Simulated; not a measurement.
Consider the ligand exchange at the Si–C bond: `CC[SiH2]F` + `NC[SiH3]` → `F[SiH2]NC[SiH3]` + `CC`.

Computed with an electronic-structure code on PBE0-D4/def2-TZVP structures; ΔE is electronic, products minus reactants. CCSD(T)/CBS adds triple-zeta CCSD(T) − MP2 to the extrapolated MP2 energy (def2 sets, frozen cores). This one scheme is used for every species. DFT in def2-TZVPP. B3LYP here is the variant with VWN-RPA as its local correlation; programs differ in this. Each species was taken in one conformer, which may not be the lowest.

`CC[SiH2]F`:

Z-matrix (Å, degrees):
```
C
C 1 1.527
H 1 1.092 2 111.3
H 1 1.093 2 111.5 3 120.1
H 1 1.093 2 111.4 3 -119.8
Si 2 1.859 1 114.0 3 60.3
H 2 1.097 1 110.7 3 -178.9
H 2 1.096 1 110.7 3 -61.9
F 6 1.606 2 109.3 1 -59.8
H 6 1.486 2 111.3 1 58.2
H 6 1.486 2 111.7 1 -178.5
```

`NC[SiH3]`:

Z-matrix (Å, degrees):
```
C
Si 1 1.883
N 1 1.458 2 110.1
H 1 1.102 2 109.4 3 -127.3
H 1 1.095 2 107.0 3 118.1
H 2 1.489 1 110.0 3 174.3
H 2 1.490 1 109.4 3 55.2
H 2 1.485 1 111.0 3 -64.6
H 3 1.012 1 111.3 2 178.1
H 3 1.012 1 110.9 2 -62.8
```

`F[SiH2]NC[SiH3]`:

Cartesian coordinates in Å:
```
F -1.711 1.307 -1.700
Si -1.610 -0.082 -0.903
N -0.067 -0.786 -0.899
C 1.112 -0.359 -0.166
Si 0.823 0.578 1.450
H -2.002 0.238 0.488
H -2.520 -1.027 -1.588
H 0.151 -1.400 -1.669
H 1.770 0.276 -0.778
H 1.713 -1.234 0.114
H 0.046 -0.235 2.421
H 2.173 0.856 2.009
H 0.122 1.868 1.220
```

`CC`:

```xyz
8

C     0.272   -0.395    0.588
C    -0.272    0.395   -0.588
H     0.984    0.196    1.170
H    -0.527   -0.705    1.265
H     0.790   -1.298    0.257
H    -0.984   -0.196   -1.170
H     0.527    0.705   -1.265
H    -0.790    1.298   -0.257
```

```csv
level,ΔE (kJ/mol)
PBE0-D4,-68.9
B3LYP-D4,-74.5
ωB97M-V,-71.3
r2SCAN,-70.3
PBE0,-66.2
CCSD/def2-TZVPP,-70.9
SCS-MP2/def2-QZVPP,-73.1
HF/CBS(def2),-72.8
```

What does CCSD(T)/CBS give? (Best estimate.)

The program gave: -71.3 kJ/mol. The listed levels differ from it by 2.4, -3.2, 0.0, 1.0, 5.1, 0.4, -1.8, -1.5 kJ/mol.

Largest T1 diagnostic among the species: 0.011.

The D4 term adds −4.8 kJ/mol with B3LYP and −2.8 kJ/mol with PBE0; it sums over pairs of atoms, weighted by their polarisabilities, and B3LYP, whose exchange is more repulsive, gets the larger term.

CCSD(T)/CBS has its own doubt, a few kJ/mol and more with outer-core shells, so smaller differences from it don't rank the levels.

Wall times of runs on species here (8 to 13 atoms): PBE0-D4/def2-TZVPP single point (4 runs), 0.65 to 3 s each on 2 to 4 threads; B97M-V/def2-TZVPP single point (3 runs), 1.8 to 8.5 s each on 2 threads; wB97M-V/def2-TZVPP single point (4 runs), 3.8 to 12 s each on 2 to 4 threads; MP2/def2-QZVPP single point (2 runs), 14 to 27 s each on 2 to 4 threads; CCSD(T)/def2-TZVPP single point (4 runs), 6 to 86 s each on 2 to 4 threads, plus one NVIDIA H100 GPU for one of the runs; CCSD(T)/def2-QZVPP single point (2 runs), 43 s to 4.8 min each on 2 threads, plus one NVIDIA H100 GPU for one of the runs. They ran on various AMD EPYC, Arm Neoverse and Intel Xeon processors (where recorded). Some hosts and some GPUs were shared with other jobs. The program was a development build.
